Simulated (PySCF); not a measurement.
Cartesian coordinates in Å; atom numbers follow the order of the lines, from 1:
```xyz
11

Cu    0.0571   -0.0178   -1.1910
N     0.0623   -0.0129    0.7213
C     0.0334   -0.0122    1.8757
C    -0.0045   -0.0089    3.3222
H     0.2415    0.9936    3.7008
H     0.7236   -0.7310    3.7183
H    -1.0100   -0.2865    3.6700
Si    0.0105   -0.0072   -3.4686
H     1.3128    0.3672   -4.1342
H    -0.9825    0.9566   -4.0732
H    -0.3461   -1.3265   -4.1103
```

Geometry: PBE0-D3(BJ)/def2-SVP; GIAO shifts from PySCF 2.14.0 with density-fitted response routines, gas phase, non-relativistic, averaged over equivalent atoms.

At B3LYP/pcSseg-1 (pcSseg-2 on Cu) (178 basis functions, 19 s wall time on 1 thread of an Arm Neoverse V1, shared host):
```csv
atoms,δ (ppm)
N2,238.1
C3,110.4
C4,0.5
H9/H10/H11,2.62
H5/H6/H7,2.12
Si8,-135.4
```

Referencing at the same level of theory: ¹⁵N (σ = 263.54 ppm) against NH3; ¹³C (σ = 179.24 ppm) and ¹H (σ = 31.38 ppm) and ²⁹Si (σ = 337.86 ppm) vs TMS.

Estimate the result of repeating the calculation with PBE/pcSseg-1 (pcSseg-2 on Cu).

Answers


| atoms | δ at PBE/pcSseg-1 (pcSseg-2 on Cu) | change |
| --- | --- | --- |
| N2 | 227.9 | -10.2 |
| C3 | 102.3 | -8.1 |
| C4 | 0.7 | +0.2 |
| H9/H10/H11 | 2.76 | +0.14 |
| H5/H6/H7 | 2.09 | -0.03 |
| Si8 | -140.6 | -5.2 |

Shifts are taken against calculated references (same method and geometry level): ¹⁵N (σref 265.06) against NH3; ¹³C (σref 180.03), ¹H (σref 31.20), ²⁹Si (σref 334.61) vs TMS.

The largest change is at N2 (nitrogen bonded to C, Cu). Cost: 178 basis functions, 35 s wall time on 1 thread of an Arm Neoverse V1, shared host.

Experimental scales use liquid or dissolved standards, which lie at an offset from isolated NH3 (liquid NH3: subtract about 20 ppm). Unscaled 15N shifts of sp2 nitrogen come out 20 to 40 ppm too high even then.
